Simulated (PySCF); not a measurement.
Isomers of C4H11NSi2.

All values: PBE0/pcSseg-1 (PySCF) at GFN2-xTB geometries, gas phase, one conformer each.

Problem. Rank by the highest Hirshfeld charge on any atom, highest value first.
A. `[SiH3:1][N:2]([SiH3:3])[C@:4]12[CH2:5][C@H:6]1[CH2:7]2` with Si1–N2–C4–C5 128°
B. `[N:1]#[C:2][CH2:3][C@H:4]([SiH3:5])[CH2:6][SiH3:7]` with C2–C3–C4–Si5 64°, C3–C4–C6–Si7 -170°
C. `[CH3:1][CH2:2][Si@H:3]([SiH3:4])[CH2:5][C:6]#[N:7]` with C1–C2–Si3–Si4 -58°, C2–Si3–C5–C6 65°
D. `[H]/[N:4]=[CH:3]/[C:2]([CH3:1])=[CH:5]\[SiH2:6][SiH3:7]` with C1–C2–C3–N4 180°, C2–C5–Si6–Si7 -179°

Solution. A (+0.350 e), B (+0.317 e), C (+0.298 e), D (+0.217 e).

Problem. Rank by the lowest Hirshfeld charge on any atom, highest value first.
A. `[CH3:1][CH2:2][Si@H:3]([SiH3:4])[CH2:5][C:6]#[N:7]` with C1–C2–Si3–Si4 -58°, C2–Si3–C5–C6 65°
B. `[CH:1]#[C:2][Si@@:3]([NH2:4])([SiH3:5])[CH2:6][CH3:7]` with C2–Si3–N4–H -66° and 72°, C2–Si3–C6–C7 -62°
C. `[H]/[N:4]=[CH:3]/[C:2]([CH3:1])=[CH:5]\[SiH2:6][SiH3:7]` with C1–C2–C3–N4 180°, C2–C5–Si6–Si7 -179°
D. `[N:1]#[C:2][CH2:3][C@H:4]([SiH3:5])[CH2:6][SiH3:7]` with C2–C3–C4–Si5 64°, C3–C4–C6–Si7 -170°
E. `[SiH3:1][N:2]([SiH3:3])[C@:4]12[CH2:5][C@H:6]1[CH2:7]2` with Si1–N2–C4–C5 128°

Solution. C (-0.151 e), D (-0.225 e), A (-0.242 e), E (-0.255 e), B (-0.317 e).

Problem. Rank by the lowest IAO charge on any atom, lowest value first.
A. `[H]/[N:4]=[CH:3]/[C:2]([CH3:1])=[CH:5]\[SiH2:6][SiH3:7]` with C1–C2–C3–N4 180°, C2–C5–Si6–Si7 -179°
B. `[CH3:1][CH2:2][Si@H:3]([SiH3:4])[CH2:5][C:6]#[N:7]` with C1–C2–Si3–Si4 -58°, C2–Si3–C5–C6 65°
C. `[CH:1]#[C:2][Si@@:3]([NH2:4])([SiH3:5])[CH2:6][CH3:7]` with C2–Si3–N4–H -66° and 72°, C2–Si3–C6–C7 -62°
D. `[N:1]#[C:2][CH2:3][C@H:4]([SiH3:5])[CH2:6][SiH3:7]` with C2–C3–C4–Si5 64°, C3–C4–C6–Si7 -170°
E. `[SiH3:1][N:2]([SiH3:3])[C@:4]12[CH2:5][C@H:6]1[CH2:7]2` with Si1–N2–C4–C5 128°
F. `[CH3:1][C@H:2]([C:3]#[N:4])[CH:5]([SiH3:6])[SiH3:7]` with C1–C2–C5–Si6 -174°

Solution. C (-0.828 e), E (-0.751 e), F (-0.636 e), B (-0.565 e), D (-0.534 e), A (-0.429 e).

All values together:

| SMILES | μ (D) | HOMO (eV) | LUMO (eV) | lowest IAO charge (e) | highest IAO charge (e) | lowest Hirshfeld charge (e) | highest Hirshfeld charge (e) |
| --- | --- | --- | --- | --- | --- | --- | --- |
| N#CC[C@H]([SiH3])C[SiH3] | 3.58 | -8.71 | 0.05 | -0.534 (C) | +0.596 (Si) | -0.225 (N) | +0.317 (Si) |
| C#C[SiH2][Si@H](C)NC | 1.39 | -6.49 | -0.26 | -0.708 (C) | +0.778 (Si) | -0.246 (N) | +0.319 (Si) |
| [SiH3]N([SiH3])[C@]12C[C@H]1C2 | 0.43 | -6.40 | 0.29 | -0.751 (N) | +0.758 (Si) | -0.255 (N) | +0.350 (Si) |
| C[C@H](C#N)C([SiH3])[SiH3] | 3.85 | -8.63 | 0.07 | -0.636 (C) | +0.588 (Si) | -0.221 (N) | +0.306 (Si) |
| C#C[Si@@](N)([SiH3])CC | 1.26 | -7.44 | -0.41 | -0.828 (N) | +0.905 (Si) | -0.317 (N) | +0.352 (Si) |
| CC[Si@H]([SiH3])CC#N | 3.83 | -8.52 | -0.24 | -0.565 (C) | +0.630 (Si) | -0.242 (N) | +0.298 (Si) |
| [H]/N=C/C(C)=C\[SiH2][SiH3] | 4.28 | -7.04 | -1.72 | -0.429 (C) | +0.495 (Si) | -0.151 (N) | +0.217 (Si) |

Conformers: `[N:1]#[C:2][CH2:3][C@H:4]([SiH3:5])[CH2:6][SiH3:7]` with C2–C3–C4–Si5 64°, C3–C4–C6–Si7 -170°; `[CH:1]#[C:2][SiH2:3][Si@H:4]([CH3:5])[NH:6][CH3:7]` with C2–Si3–Si4–C5 5°, Si3–Si4–N6–C7 -56°; `[SiH3:1][N:2]([SiH3:3])[C@:4]12[CH2:5][C@H:6]1[CH2:7]2` with Si1–N2–C4–C5 128°; `[CH3:1][C@H:2]([C:3]#[N:4])[CH:5]([SiH3:6])[SiH3:7]` with C1–C2–C5–Si6 -174°; `[CH:1]#[C:2][Si@@:3]([NH2:4])([SiH3:5])[CH2:6][CH3:7]` with C2–Si3–N4–H -66° and 72°, C2–Si3–C6–C7 -62°; `[CH3:1][CH2:2][Si@H:3]([SiH3:4])[CH2:5][C:6]#[N:7]` with C1–C2–Si3–Si4 -58°, C2–Si3–C5–C6 65°; `[H]/[N:4]=[CH:3]/[C:2]([CH3:1])=[CH:5]\[SiH2:6][SiH3:7]` with C1–C2–C3–N4 180°, C2–C5–Si6–Si7 -179°.

Timing: 7 timed runs behind this (PBE0/pcSseg-1 NMR shielding; inputs of 18 atoms) took 31 to 59 s of wall time each (median 56 s), on one thread of various Arm Neoverse and Intel Xeon processors. The hosts were shared, so the times are rough.
